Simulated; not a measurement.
```yaml
crystal:
  periodic: [false, false, false]
  atoms:
    - {symbol: Al, position_ang: [0.215705, 0.390925, -0.161567]}
    - {symbol: C, position_ang: [1.683370, -0.021338, -0.223289]}
    - {symbol: H, position_ang: [2.389683, 1.130849, -0.137379]}
    - {symbol: H, position_ang: [2.398205, -0.588171, -0.920942]}
    - {symbol: H, position_ang: [2.381916, -0.498414, 1.058235]}
    - {symbol: C, position_ang: [-0.809866, 2.133880, 0.181199]}
    - {symbol: H, position_ang: [-0.675259, 2.362727, -0.910861]}
    - {symbol: H, position_ang: [-0.488881, 2.792399, 1.095347]}
    - {symbol: H, position_ang: [-2.060869, 1.681547, 0.272832]}
    - {symbol: Si, position_ang: [-1.164181, -1.819736, 0.241657]}
    - {symbol: H, position_ang: [-2.038312, -2.147188, 1.156703]}
    - {symbol: H, position_ang: [-0.401460, -2.972135, 0.026758]}
    - {symbol: H, position_ang: [-2.086113, -1.856976, -1.031385]}
basis:
  gaussian: {orbitals: def2-mTZVPP, final_grid: {core_spheres: 8, valence_spheres: 7, degree: 23}}
hamiltonian: {xc: {name: RPBE}}
scf: {omitted_lower_state_checks: [starts]}
output: {forces: true}
```

```sh
$ dft run in.yaml --threads 4 --pin off --events-out ev --progress --plain --max-ram 3916MiB
```

Output, abridged:

```
Functional definition: RPBE
1365 factors; their error is unknown
mean field evaluation 1: about -16669.4475 eV, gradient 8.7e1 eV
mean field evaluation 2: about -16633.6773 eV, gradient 1.2e2 eV
mean field evaluation 4: about -16687.7411 eV, gradient 1.3e1 eV
mean field evaluation 8: about -16688.3884 eV, gradient 1.3e-1 eV
mean field evaluation 16: about -16688.3560 eV, gradient 6.1e-4 eV
mean field -16688.35601047 eV, -613.2857716108 hartree, gradient 3.0e-5 eV, S^2 0.000000; 0 other end points of the search recorded, 0 dependent functions left out
reference -16688.35606298 eV, -613.2857735405 hartree; 24, 24 occupied and 108, 108 virtual orbitals, 1365 factors
Total energy: -16688.35606298 eV, -613.2857735405 hartree
Atom 0 at     0.215705     0.390925    -0.161567 Å, force   -16.899436     3.078712     2.934745 eV/Å
Atom 1 at     1.683370    -0.021338    -0.223289 Å, force    21.709417    -2.500019     1.669885 eV/Å
Atom 2 at     2.389683     1.130849    -0.137379 Å, force    -1.727685    -2.699527    -0.467362 eV/Å
Atom 3 at     2.398205    -0.588171    -0.920942 Å, force    -1.126515     0.544730     0.695272 eV/Å
Atom 4 at     2.381916    -0.498414     1.058235 Å, force    -2.452193     1.142417    -3.313085 eV/Å
Atom 5 at    -0.809866     2.133880     0.181199 Å, force    -2.307137    -2.425019     0.510279 eV/Å
Atom 6 at    -0.675259     2.362727    -0.910861 Å, force    -0.328585     1.474088     0.783376 eV/Å
Atom 7 at    -0.488881     2.792399     1.095347 Å, force    -0.608449    -0.724675    -2.151600 eV/Å
Atom 8 at    -2.060869     1.681547     0.272832 Å, force     3.664016     1.599190    -0.080729 eV/Å
Atom 9 at    -1.164181    -1.819736     0.241657 Å, force     1.554859     3.251978    -4.672616 eV/Å
Atom 10 at    -2.038312    -2.147188     1.156703 Å, force    -3.257477    -0.921352     3.849518 eV/Å
Atom 11 at    -0.401460    -2.972135     0.026758 Å, force     1.413281    -1.804565    -0.250199 eV/Å
Atom 12 at    -2.086113    -1.856976    -1.031385 Å, force     0.365903    -0.015959     0.492515 eV/Å
Dipole moment:     0.675283     0.420077    -0.079856 e Å
Checks for a lower state left out: starts
```

Hardware: 4 threads of Arm Neoverse V1 on a shared host. Wall time 0.85 s.
